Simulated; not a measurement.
Results of a calculation; reference values are marked as such.
Question: Species: At+. Configuration: [Hg] 6p4 (the NIST ground configuration). Level of theory: scalar-relativistic Kohn-Sham, LDA (Slater exchange, Perdew-Wang correlation), spin-unpolarised, spherical densities, point nucleus; hard spherical wall at 2 bohr (a radial shooting solver on a logarithmic mesh with Libxc functionals). Some entries of the table are withheld. Estimate them.

orbital  occ.  eigenvalue (hartree)  <r> (bohr)
1s          2             -3520.616     0.01529
2s          2                   (1)         (2)
2p          6             -540.8379     0.05885
3s          2             -153.5155      0.1660
3p          6             -126.4463      0.1686
3d         10             -100.0940      0.1529
4s          2             -34.47374      0.3639
4p          6             -25.62559      0.3895
4d         10             -15.78308      0.4082
5s          2              -5.06264      0.8029
4f         14              -5.01092      0.4227
5p          6              -2.59538      0.9068
5d         10               0.22748       1.045
6s          2               2.07848       1.257
5f          0               3.11029       1.185
6p          4               3.55277       1.249
6d          0               5.78051       1.203
7s          0              10.46091       1.201

Answer: 
(1) 2s eigenvalue (hartree): -636.3123
(2) 2s <r> (bohr): 0.06432

Timing: the calculation behind this took 0.16 s on one thread (processor not recorded).
